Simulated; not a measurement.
Effect of the nuclear size on the curium ion Cm3+, [Rn] 5f7. All-electron calculation, Dirac Kohn-Sham, BLYP, spin-unpolarised, spherical densities, finite nucleus; open shells fill j = l - 1/2 first; Fermi nuclear charge, rms radius 5.8153 fm. Program: a radial shooting solver on a logarithmic mesh with Libxc functionals. The rms radius is varied about that value; shifts are against it.

rms radius (fm)  total energy shift (eV)  density at nucleus (e/bohr^3)  1s1/2 shift (meV)  2s1/2 shift (meV)  5p1/2 shift (meV)  6s1/2 shift (meV)  6p1/2 shift (meV)  5f7/2 shift (meV)  7s1/2 (empty) shift (meV)
4.9139                              -155                       9.64e+06             -59300             -10500              -12.3              -36.2              -1.81               3.07                      -6.31
5.2454                             -99.3                      9.253e+06             -38000              -6680              -7.90              -23.2              -1.16               1.97                      -4.03
5.8153                                 0                      8.674e+06              0.000              0.000              0.000              0.000              0.000              0.000                      0.000
6.3968                               105                       8.17e+06              40200               7080               8.42               24.5               1.24              -2.08                       4.27
7.1354                               244                      7.626e+06              93300              16400               19.6               56.9               2.88              -4.83                       9.90

Slopes of the eigenvalues against <r^2> in GHz/fm^2, as finite differences over the two radii next to the reference (eigenvalue slopes, not the field-shift constants of lines): 1s1/2 1410000, 2s1/2 248000, 5p1/2 295, 6s1/2 860, 6p1/2 43.3, 5f7/2 -73.0, 7s1/2 (empty) 150.

Time and hardware: 5 timed runs behind this took 0.23 to 0.24 s of wall time each (median 0.23 s), on one thread (processor not recorded).
